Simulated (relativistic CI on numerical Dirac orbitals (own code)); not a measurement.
**Bh47+: sensitivity of the levels to the model**

Base calculation: Dirac-Coulomb-Breit CI, separate exchange-only KLI orbitals for each configuration, model QED (radiative potential, 1s self-energy scaled to tabulated hydrogen-like ionisation energies), unscaled Slater integrals.

Configurations in the expansion (outside the closed core [Kr]): 4d10.4f14, 4d10.4f13.5s, 4d10.4f12.5s2, 4d10.4f13.5p, 4d10.4f12.5s.5p, 4d9.4f14.5s, 4d10.4f13.5d, 4d10.4f12.5p2, 4d9.4f13.5s2, 4d10.4f12.5s.5d, 4d10.4f13.5f, 4d9.4f13.5s.5p, 4d10.4f12.5p.5d, 4d9.4f14.5p, 4d10.4f13.6s, 4d10.4f13.5g. Levels of other configurations are missing.

Variants: (1) P86 correlation estimate. Shifts of the energy above 4d10.4f14 1S_0, in eV, for the lowest level and the first level of each name with at least 55 % of one term (blank where a level changes its place among those of its configuration and J or its character, or is not in the variant):

```csv
Level,Base,Δ(1)
4d10.4f14 1S_0,0.000,0.000
4d10.4f13.5s 3F°_4,348.896,+1.540
4d10.4f13.5s 3F°_2,377.939,+1.540
4d10.4f13.5p 3D_3,451.421,+1.825
4d10.4f13.5p 3G_3,480.669,+1.825
4d10.4f13.5p 3G_5,659.700,+1.825
4d10.4f13.5p 3F_4,663.894,+1.825
4d10.4f13.5p 3D_1,686.531,+1.824
4d10.4f12.5s2 3H_6,709.244,+2.886
4d10.4f12.5s2 3F_4,711.352,+2.886
4d10.4f12.5s2 3P_0,731.848,+2.887
4d10.4f12.5s2 3H_5,737.417,+2.886
4d10.4f12.5s2 3F_3,740.732,+2.886
4d10.4f12.5s2 3P_2,747.562,+2.886
```

At this charge energies of transitions that change n are usually good to better than 1 %, and those within a shell (Δn = 0) to a few per cent.

Ionisation energy from the two ground configurations alone: base 2538.88 eV; P86 correlation estimate 2541.28 eV.

LS names give the leading component of a level, which can be under half, so a name can repeat, a term be missing and a line seem to break the LS rules.

Two timed runs behind this needed 2 s of wall time each, on one thread (processor not recorded).
